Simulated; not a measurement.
The first iterations of a band of FH4OPSi (8 atoms, charge 0, multiplicity 1).

These are results of an electronic-structure code, UKS PBE-D4/STO-3G, not measurements.

- movable images: 5
- climbing image: yes
- spring: 5.0 eV/Å²
- optimiser: quadratic models (default)
- start path: through a guess of the saddle point
- force threshold: 0.05 eV/Å
- iteration limit: 60
- end points: relaxed

Initial state:

```xyz
8
Properties=species:S:1:pos:R:3
F -1.865 1.756 -0.531
Si -0.417 1.175 0.005
O -0.518 -0.525 -0.344
P 0.986 -1.284 0.198
H 0.686 1.835 -0.711
H -0.265 1.449 1.442
H 0.338 -2.377 0.866
H 1.148 -2.086 -0.981
```

Final state:

```xyz
8
Properties=species:S:1:pos:R:3
F -0.173 1.916 -0.685
Si -0.099 1.294 1.033
O -0.380 -0.224 -0.112
P 1.159 -1.122 -0.325
H -0.335 0.706 -0.870
H -1.601 1.423 1.162
H 0.975 -1.900 0.861
H 0.547 -2.149 -1.118
```

| iteration | highest image above the first end (eV) | largest band force component (eV/Å) |
| --- | --- | --- |
| 1 | 7.239 | 13.507 |
| 2 | 4.349 | 6.120 |
| 3 | 3.295 | 2.300 |
| 4 | 3.265 | 0.663 |
| 5 | 3.217 | 0.796 |
| 6 | 3.126 | 0.688 |
| 7 | 2.918 | 0.829 |
| 8 | 2.598 | 1.778 |
| 9 | 2.486 | 1.077 |
| 10 | 2.427 | 2.773 |
| 11 | 2.322 | 0.513 |
| 12 | 2.570 | 1.729 |
| 13 | 2.584 | 1.524 |
| 14 | 2.715 | 0.575 |
| 15 | 2.735 | 0.428 |

Q: Does the band converge within its limit, and where does its top end?

A: The run converged. It ended after 46 iterations with the highest image 2.683 eV above the first end. The profile has 2 maxima (images 2, 4) with wells between them (image 3): this band takes more than one step, which may be the mechanism or a detour left from its start path. Neighbouring images differ by up to 2.4 eV, so the band resolves the path poorly. A vibrational analysis at the climbing image gives one clearly imaginary mode, 1076i cm⁻¹: a first-order saddle point. The orbitals stay closed-shell, which can raise the energy where a bond breaks towards radicals; this wasn't checked here. Limits of this set-up: minimal basis.

Run time: 7.9 min on 1 thread of Intel(R) Xeon(R) Processor @ 2.70GHz, on a shared host, peak memory 0.12 GiB.
